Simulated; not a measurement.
Exchange energies: the exact (Fock) value of the Kohn-Sham orbitals and density-functional approximations, in hartree. Species: Ba [Xe] 6s2; As4+ [Ar] 3d10 4s1. Method: non-relativistic Kohn-Sham, LDA (Slater exchange, Perdew-Wang correlation), spin-polarised, spherical densities, point nucleus; computed with a radial shooting solver on a logarithmic mesh with Libxc functionals. Every spin shell is full or empty, so the densities are truly spherical. Functionals are evaluated on that one density, not self-consistently.

functional,Ba,As4+
exact,-188.973,-80.1222
LDA,-180.21,-75.562
PBE,-188.20,-79.860
PBEsol,-184.87,-78.103
RPBE,-188.52,-80.096
PW91,-188.99,-80.206
PW86,-188.54,-80.260
OPTX,-191.50,-80.867
AM05,-180.76,-75.978
SOGGA,-184.85,-78.086
B86b,-188.97,-80.255
G96,-189.67,-80.460
TPSS,-188.36,-80.147
SCAN,-189.22,-80.359
r2SCAN,-188.70,-80.154

Time and hardware: of two timed runs behind this, the shorter took 0.23 s of wall time and the longer 0.35 s, on one thread (processor not recorded).
